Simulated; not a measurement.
Ds, configuration [Rn] 5f14 6d9 7s1 (a chosen configuration; the ground configuration is not known). Method: scalar-relativistic Kohn-Sham, revPBE, spin-polarised, spherical densities, point nucleus; open shells are filled with parallel spins first (spin-orbit coupling, left out, can overturn this in heavy ions); computed with a radial shooting solver on a logarithmic mesh with Libxc functionals.

Unscreened Slater integrals over Kohn-Sham orbitals (hartree). They are taken over the spin-up orbitals.

integral,value
"F0(6d,6d)",0.46871
"F2(6d,6d)",0.24224
"F4(6d,6d)",0.15963
"F0(6d,7s)",0.38745
"G2(6d,7s)",0.14420
"F0(6d,6p)",0.55611
"F2(6d,6p)",0.26043
"G1(6d,6p)",0.28475
"G3(6d,6p)",0.17824
"F0(6d,5f)",0.60065
"F2(6d,5f)",0.16710
"F4(6d,5f)",0.081166
"G1(6d,5f)",0.056852
"G3(6d,5f)",0.050178
"G5(6d,5f)",0.040203
"F0(7s,7s)",0.34569
"F0(7s,6p)",0.42529
"G1(7s,6p)",0.046750
"F0(7s,5f)",0.44461
"G3(7s,5f)",0.017299
"F0(6p,6p)",0.73014
"F2(6p,6p)",0.39952
"F0(6p,5f)",0.85689
"F2(6p,5f)",0.34678
"G2(6p,5f)",0.17109
"G4(6p,5f)",0.13539
"F0(5f,5f)",1.2000
"F2(5f,5f)",0.61056
"F4(5f,5f)",0.40654
"F6(5f,5f)",0.30191

Derived for the open shells (J is the average intra-shell exchange parameter used in DFT+U). 6d: Racah B = F2/49 - 5 F4/441 = 0.003134 hartree, C = 35 F4/441 = 0.01267 hartree, C/B = 4.04, F4/F2 = 0.659, J = (F2 + F4)/14 = 0.02870 hartree.

Time and hardware: the calculation behind this took 0.54 s on one thread (processor not recorded).
